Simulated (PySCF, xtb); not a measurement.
B(OMe)(PH2)2 (CH₇BOP₂), SMILES COB(P)P. One conformer was computed; it need not be the lowest.

Harmonic wavenumbers (cm⁻¹) from GFN2-xTB (xtb 6.7.1) at its own minimum, in rising order: 93, 128, 134, 165, 176, 180, 323, 369, 449, 645, 713, 754, 757, 860, 986, 1121, 1122, 1133, 1137, 1312, 1408, 1454, 1462, 2313, 2320, 2399, 2412, 2929, 2973, 2990.

Task: What does PBE-D3(BJ)/def2-SVP run with PySCF 2.14.0 give at its own minimum? (The exact figures need the calculation; the answer reports its results.)

Result: 92, 130, 157, 162, 190, 210, 338, 382, 440, 547, 655, 701, 724, 894, 1000, 1046, 1060, 1125, 1145, 1313, 1411, 1421, 1436, 2327, 2338, 2358, 2363, 2944, 3032, 3071. Paired by order, the mean absolute difference is 30 cm⁻¹ and the zero-point energies are 50.4 and 50.0 kcal/mol.
